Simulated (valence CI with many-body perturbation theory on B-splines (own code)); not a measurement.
**Cf LXXXIV: calculated level list**

Calculated by valence CI with perturbative core correlation (CI+MBPT): five valence electrons over a frozen Dirac-Fock core [Ne], radial functions for each j: 11 s, 11 p, 10 d, 8 f, 5 g, 2 h, with the one-electron correlation potential Σ1, the two-electron term Σ2, the three-electron term Σ3, Breit, model QED; selected CI, second order for the rest, scaled by the run's own slope (own B-spline code, finite nucleus).

The last digits are not significant, and no measured levels were compared; by estimate large intervals hold to a few tenths of a per cent, small ones and those within an open d or f shell to about a per cent. Among the levels kept, up to 3400 cm⁻¹ of a level comes from second order outside the variational space, and about a tenth of that is noise between levels of different J, which matters for small intervals.

Levels 46 to 90 of 175, with energies above the lowest level, (3s^2 3p1/2^2 3p3/2) J=3/2. "Leading %" is the weight of the configuration and term that name the level; weights of strongly mixed levels are sums over their largest components and can fall short. In the jj column 3d3/2^4 stands for four electrons in 3d with j = 3/2.

| No. | Configuration | Term | J | E (Ry) | Leading % | g | Second component | Leading jj |
| --- | --- | --- | --- | --- | --- | --- | --- | --- |
| 46 | 3s²3p3d² | ⁴G° | 5/2 | 176.40 | 15 | 1.043 | 13 % 3s²3p3d² ²F° | 3s^2 3p1/2 3d3/2 3d5/2 (68 %) |
| 47 | 3s²3p3d² | ⁴D° | 3/2 | 176.78 | 43 | 1.128 | 18 % 3s²3p3d² ²D° | 3s^2 3p1/2 3d3/2 3d5/2 (96 %) |
| 48 | 3s²3p3d² | ²H° | 9/2 | 177.09 | 56 | 0.991 | 31 % 3s²3p3d² ²G° | 3s^2 3p1/2 3d3/2 3d5/2 (99 %) |
| 49 | 3s²3p3d² | ⁴P° | 1/2 | 177.16 | 45 | 1.691 | 26 % 3s²3p3d² ⁴D° | 3s^2 3p1/2 3d3/2 3d5/2 (92 %) |
| 50 | 3s3p²3d² | ⁴P | 1/2 | 177.26 | 42 | 2.098 | 17 % 3s3p²3d² ⁶D | 3s 3p1/2^2 3d3/2^2 (99 %) |
| 51 | 3s²3p3d² | ⁴F° | 5/2 | 181.43 | 13 | 1.134 | 13 % 3s²3p3d² ⁴D° | 3s^2 3p1/2 3d3/2 3d5/2 (70 %) |
| 52 | 3s²3p3d² | ²F° | 7/2 | 181.60 | 41 | 1.099 | 24 % 3s²3p3d² ²G° | 3s^2 3p1/2 3d3/2 3d5/2 (82 %) |
| 53 | 3s²3p3d² | ²P° | 3/2 | 182.37 | 22 | 1.298 | 17 % 3s²3p3d² ⁴D° | 3s^2 3p1/2 3d3/2 3d5/2 (76 %) |
| 54 | 3s3p²3d² | ⁴F | 7/2 | 196.72 | 30 | 1.192 | 13 % 3s3p²3d² ⁶F | 3s 3p1/2^2 3d3/2 3d5/2 (99 %) |
| 55 | 3s3p²3d² | ⁴F | 5/2 | 197.08 | 24 | 1.148 | 14 % 3s3p²3d² ⁶G | 3s 3p1/2^2 3d3/2 3d5/2 (99 %) |
| 56 | 3s3p²3d² | ⁴P | 3/2 | 197.87 | 30 | 1.534 | 22 % 3s3p²3d² ⁶D | 3s 3p1/2^2 3d3/2 3d5/2 (100 %) |
| 57 | 3s3p²3d² | ²G | 9/2 | 198.53 | 31 | 1.147 | 14 % 3s3p²3d² ⁴F | 3s 3p1/2^2 3d3/2 3d5/2 (99 %) |
| 58 | 3s3p²3d² | ²F | 5/2 | 198.85 | 25 | 1.096 | 12 % 3s3p²3d² ⁴G | 3s 3p1/2^2 3d3/2 3d5/2 (99 %) |
| 59 | 3s3p²3d² | ²G | 7/2 | 199.45 | 35 | 0.925 | 22 % 3s3p²3d² ⁴H | 3s 3p1/2^2 3d3/2 3d5/2 (100 %) |
| 60 | 3s²3p3d² | ⁴D° | 7/2 | 199.45 | 40 | 1.229 | 28 % 3s²3p3d² ²F° | 3s^2 3p1/2 3d5/2^2 (98 %) |
| 61 | 3s3p²3d² | ²P | 3/2 | 199.74 | 23 | 1.094 | 8 % 3s3p²3d² ⁴D | 3s 3p1/2^2 3d3/2 3d5/2 (99 %) |
| 62 | 3s²3p3d² | ²G° | 9/2 | 199.84 | 37 | 1.111 | 26 % 3s²3p3d² ⁴G° | 3s^2 3p1/2 3d5/2^2 (99 %) |
| 63 | 3s3p²3d² | ²P | 1/2 | 200.37 | 34 | 1.271 | 21 % 3s3p²3d² ⁴D | 3s 3p1/2^2 3d3/2 3d5/2 (99 %) |
| 64 | 3s²3p3d² | ²P° | 3/2 | 200.62 | 29 | 1.297 | 24 % 3s²3p3d² ²D° | 3s^2 3p1/2 3d5/2^2 (99 %) |
| 65 | 3s²3p3d² | ²F° | 5/2 | 200.84 | 39 | 1.073 | 28 % 3s²3p3d² ²D° | 3s^2 3p1/2 3d5/2^2 (99 %) |
| 66 | 3s²3p3d² | ²P° | 1/2 | 203.51 | 70 | 0.630 | 21 % 3s²3p3d² ⁴D° | 3s^2 3p1/2 3d5/2^2 (99 %) |
| 67 | 3s²3p³ | ²P° | 3/2 | 211.13 | 50 | 1.303 | 28 % 3s²3p³ ²D° | 3s^2 3p3/2^3 (99 %) |
| 68 | 3s3p²3d² | ⁴F | 9/2 | 220.02 | 35 | 1.260 | 13 % 3s3p²3d² ⁶D | 3s 3p1/2^2 3d5/2^2 (99 %) |
| 69 | 3s3p²3d² | ⁴P | 5/2 | 221.59 | 23 | 1.335 | 16 % 3s3p²3d² ²D | 3s 3p1/2^2 3d5/2^2 (99 %) |
| 70 | 3s3p²3d² | ²F | 7/2 | 222.26 | 27 | 1.080 | 10 % 3s3p²3d² ²G | 3s 3p1/2^2 3d5/2^2 (99 %) |
| 71 | 3s3p²3d² | ²D | 3/2 | 222.89 | 27 | 1.042 | 15 % 3s3p²3d² ⁴F | 3s 3p1/2^2 3d5/2^2 (99 %) |
| 72 | 3s3p²3d² | ⁴P | 1/2 | 224.85 | 42 | 1.963 | 21 % 3s3p²3d² ²S | 3s 3p1/2^2 3d5/2^2 (99 %) |
| 73 | 3s3p⁴ | ⁴P | 3/2 | 229.28 | 66 | 1.465 | 16 % 3s3p⁴ ²D | 3s 3p1/2 3p3/2^3 (82 %) |
| 74 | 3s3p⁴ | ²D | 5/2 | 231.47 | 58 | 1.281 | 27 % 3s3p⁴ ⁴P | 3s 3p1/2 3p3/2^3 (85 %) |
| 75 | 3s3p⁴ | ²P | 1/2 | 233.19 | 38 | 1.474 | 21 % 3s3p⁴ ⁴P | 3s 3p1/2 3p3/2^3 (59 %) |
| 76 | 3s3p⁴ | ²P | 3/2 | 233.53 | 32 | 1.177 | 20 % 3s3p⁴ ²D | 3s 3p1/2 3p3/2^3 (69 %) |
| 77 | 3s²3p²3d | ²F | 7/2 | 236.39 | 41 | 1.081 | 29 % 3s²3p²3d ²G | 3s^2 3p3/2^2 3d3/2 (99 %) |
| 78 | 3s²3p²3d | ²D | 5/2 | 236.94 | 25 | 1.142 | 23 % 3s²3p²3d ⁴D | 3s^2 3p3/2^2 3d3/2 (86 %) |
| 79 | 3s²3p²3d | ⁴D | 3/2 | 237.81 | 23 | 1.118 | 16 % 3s²3p²3d ⁴P | 3s^2 3p3/2^2 3d3/2 (75 %) |
| 80 | 3s²3p²3d | ⁴P | 1/2 | 238.21 | 33 | 1.639 | 27 % 3s3p⁴ ²P | 3s^2 3p3/2^2 3d3/2 (60 %) |
| 81 | 3s²3p²3d | ²D | 3/2 | 239.23 | 51 | 0.827 | 14 % 3s3p⁴ ²D | 3s^2 3p3/2^2 3d3/2 (76 %) |
| 82 | 3s3p³3d | ⁶D° | 3/2 | 250.59 | 30 | 1.251 | 20 % 3s3p³3d ⁴D° | 3s 3p1/2 3p3/2^2 3d3/2 (88 %) |
| 83 | 3s3p³3d | ⁶D° | 1/2 | 251.43 | 47 | 2.156 | 20 % 3s3p³3d ⁴D° | 3s 3p1/2 3p3/2^2 3d3/2 (98 %) |
| 84 | 3s3p³3d | ⁴F° | 5/2 | 251.75 | 36 | 1.190 | 25 % 3s3p³3d ⁶D° | 3s 3p1/2 3p3/2^2 3d3/2 (97 %) |
| 85 | 3s3p³3d | ⁴G° | 7/2 | 252.97 | 37 | 1.154 | 19 % 3s3p³3d ⁴F° | 3s 3p1/2 3p3/2^2 3d3/2 (99 %) |
| 86 | 3s3p³3d | ²G° | 9/2 | 254.39 | 49 | 1.132 | 39 % 3s3p³3d ⁴G° | 3s 3p1/2 3p3/2^2 3d3/2 (99 %) |
| 87 | 3p⁵ | ²P° | 3/2 | 254.53 | 35 | 1.196 | 10 % 3s3p³3d ²D° | 3s 3p1/2 3p3/2^2 3d3/2 (58 %) |
| 88 | 3s3p³3d | ⁴F° | 3/2 | 255.34 | 34 | 0.929 | 11 % 3p⁵ ²P° | 3s 3p1/2 3p3/2^2 3d3/2 (81 %) |
| 89 | 3s²3p²3d | ²F | 7/2 | 255.49 | 50 | 1.229 | 39 % 3s²3p²3d ⁴D | 3s^2 3p3/2^2 3d5/2 (99 %) |
| 90 | 3s²3p²3d | ⁴F | 9/2 | 255.62 | 65 | 1.233 | 34 % 3s²3p²3d ²G | 3s^2 3p3/2^2 3d5/2 (99 %) |

Timing: the calculation behind this took 2.7 min of wall time on one thread of Arm Neoverse V1. The host was shared with other jobs.
